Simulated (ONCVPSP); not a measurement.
# Scattering properties, ONCV potential for Co (Z = 27)

Co (Z = 27), optimised norm-conserving Vanderbilt (ONCV), made with ONCVPSP 4.0.1 (PBE, scalar-relativistic). Core [Ar], reference 3d7 4s2. Waves: 4s: rc 1.85 bohr, ncon 3, nbas 7, qcut 4 1/bohr, 2 projectors, debl 1.5 Ha; p scattering state at 0.27 Ha: rc 1.70 bohr, ncon 4, nbas 8, qcut 5.4 1/bohr, 3 projectors, debl 3.6 Ha; 3d: rc 1.00 bohr, ncon 4, nbas 9, qcut 15.6 1/bohr, 2 projectors, debl 3.8 Ha. Local part: polynomial inside 0.75 bohr (lpopt 2, dvloc0 0 Ha). Core correction: polynomial model core, fcfact 0.5.

The phase is arctan(r·R′/R) of the radial function R(r), unwrapped; energies in Ha, scanned from -2 to 5 Ha. A pole is an energy at which the radial function vanishes at the test radius. The pseudo phase is shifted by a multiple of π to meet the all-electron one at the reference energy, and phase errors are pseudo minus all-electron; the curves can meet again beyond the range given. Levels narrower than the energy grid can be missing from the lists of poles.

| channel | radius (bohr) | reference energy (Ha) | poles, all-electron | poles, pseudo | unbroken range about the reference energy with phases within 0.05 rad | phase error 1 Ha above the reference energy (rad) |
| --- | --- | --- | --- | --- | --- | --- |
| s | 1.88 | -0.20 | 2.75 | 2.72 | below 4.0 | -0.000 |
| p | 1.73 | 0.27 | 4.53 | -1.40, 4.53 | above -1.0 | +0.003 |
| d | 1.01 | -0.30 | 2.17 | 2.17 | the whole range | +0.000 |

Note: ghosts flagged at negative energy: s at -68.2 eV, p at -39.8 eV; GHOST(+) flags only above 600 eV. A true bound ghost makes a file unfit for plane-wave use.

Phases in the p channel:

| E (Ha) | all-electron | pseudo |
| --- | --- | --- |
| -1.98 | 1.392 | 4.211 |
| -1.62 | 1.290 | 3.594 |
| -1.26 | 1.209 | 1.359 |
| -0.90 | 1.119 | 1.159 |
| -0.54 | 1.000 | 1.014 |
| -0.18 | 0.818 | 0.822 |
| 0.18 | 0.514 | 0.515 |
| 0.54 | 0.031 | 0.032 |
| 0.90 | -0.507 | -0.504 |
| 1.26 | -0.884 | -0.881 |
| 1.62 | -1.105 | -1.103 |
| 1.98 | -1.240 | -1.239 |
| 2.34 | -1.330 | -1.329 |
| 2.70 | -1.394 | -1.394 |
| 3.06 | -1.443 | -1.442 |
| 3.42 | -1.482 | -1.482 |
| 3.78 | -1.514 | -1.514 |
| 4.14 | -1.543 | -1.543 |
| 4.50 | -1.569 | -1.569 |
| 4.86 | -1.593 | -1.593 |

The ONCVPSP run behind this needed 6.6 s of wall time on one thread (processor not recorded).
